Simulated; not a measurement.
`[SH][AlH][Br]` + `NC[SiH3]` → `[SiH3]C[NH][AlH][SH]` + HBr  (ligand exchange at the Al–Br bond)

Gas-phase electronic energies from the program, PBE0-D4/def2-TZVP geometries. CBS: MP2 limit from def2 TZ/QZ plus the TZ coupled-cluster correction, frozen cores. Functionals use def2-TZVPP. B3LYP here is the variant with VWN-RPA as its local correlation; programs differ in this. For Br outer-core shells are correlated without core-valence functions, which leaves a few kJ/mol of doubt a bond. Scalar relativity is left out up to krypton. One conformer a species, not always the lowest.

CCSD(T)/CBS gives +74.7 kJ/mol.

Question: Another level gave +72.6 kJ/mol. Which?
A. CCSD/def2-TZVPP
B. HF/def2-TZVPP
C. B3LYP-D4/def2-TZVPP
D. PBE0/def2-TZVPP

Answer: A. CCSD/def2-TZVPP 72.6, HF/def2-TZVPP 91.3, B3LYP-D4 68.0, PBE0 81.2 kJ/mol.

Largest T1 diagnostic among the species: 0.012.

From PBE to PBE0 (25 % exact exchange), in def2-TZVPP and without D4, ΔE moves by +5.8 kJ/mol. The D4 term adds −7.2 kJ/mol with B3LYP and −4.5 kJ/mol with PBE0; it sums over pairs of atoms, weighted by their polarisabilities, and B3LYP, whose exchange is more repulsive, gets the larger term. In def2-TZVPP, CCSD(T) changes the Hartree–Fock value by −21.4 kJ/mol (the triples alone add −2.6 kJ/mol) and MP2 changes it by −18.8 kJ/mol.

CCSD(T)/CBS has its own doubt, a few kJ/mol and more with outer-core shells, so smaller differences from it don't rank the levels.

Wall times of runs on species here (2 to 13 atoms): PBE0-D4/def2-TZVPP single point (4 runs), 0.5 to 4.8 s each on 2 to 4 threads; PBE0-D4/def2-TZVP vibrational analysis (3 runs), 3.5 to 81 s each on 2 threads. They ran on various AMD EPYC and Arm Neoverse processors (where recorded). Some hosts were shared, so the times are rough. The program was a development build.
